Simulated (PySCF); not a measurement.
Nb(CH3)4: what the settings change

The complex Nb(CH3)4 (charge 0) contains Nb(IV), shell d1. The structure is a PBE0-D3(BJ)/def2-SVP geometry optimised for multiplicity 2; coordination tetrahedral, point group D2d, metal–donor distances 2.15 Å.

The d shell alone is too small an active space for Nb(CH3)4 (an active orbital has only 0.50 squared overlap with the free ion's shell): its levels, fitted parameters, g values and moments show what this model gives and aren't sound predictions.

```
17

Nb    0.0000    0.0000    0.0000
C     1.2115    1.2998    1.2115
H     2.2919    1.1643    1.0217
H     0.9674    2.3512    0.9674
H     1.0217    1.1643    2.2919
C     1.2115   -1.2998   -1.2115
H     2.2919   -1.1643   -1.0217
H     0.9674   -2.3512   -0.9674
H     1.0217   -1.1643   -2.2919
C    -1.2115   -1.2998    1.2115
H    -2.2919   -1.1643    1.0217
H    -0.9674   -2.3512    0.9674
H    -1.0217   -1.1643    2.2919
C    -1.2115    1.2998   -1.2115
H    -2.2919    1.1643   -1.0217
H    -0.9674    2.3512   -0.9674
H    -1.0217    1.1643   -2.2919
```

Method (PySCF 2.14, density fitting): CASSCF(1,5) with orbitals averaged over all microstates of the shell, strongly contracted NEVPT2 on the averaged canonical orbitals; basis x2c-TZVPall on the metal, x2c-SVPall elsewhere; spin-free X2C; gas phase; spin-orbit coupling by state interaction with the mean-field operator over all roots.

Base run: NEVPT2 ground state 2B1 (from 2E), next 2A1 (from 2E) at 753, then 2B2 (from 2T2) at 14144 cm⁻¹, 10Dq(NEVPT2) 14641, ζ 301 cm⁻¹, g 1.855 1.967 1.967, μeff(300 K) 1.69 μB.

Q: What happens with the basis x2c-TZVPall on all atoms?

A: NEVPT2 ground state 2B1 (from 2E), next 2A1 (from 2E) at 744, then 2B2 (from 2T2) at 13486 cm⁻¹, 10Dq(NEVPT2) 13947, ζ 303 cm⁻¹, g 1.848 1.965 1.965, μeff(300 K) 1.69 μB. It took 19 s against 9.7 s on a shared host of the same kind.

Charge-transfer states lie outside this active space and may come lower than some of these levels. NEVPT2 on the d shell alone tends to put d–d bands too high for such charged or covalently bound ions.

Hardware used for the timed runs behind this: one thread of AMD EPYC 9R45. The machines were shared with other jobs.
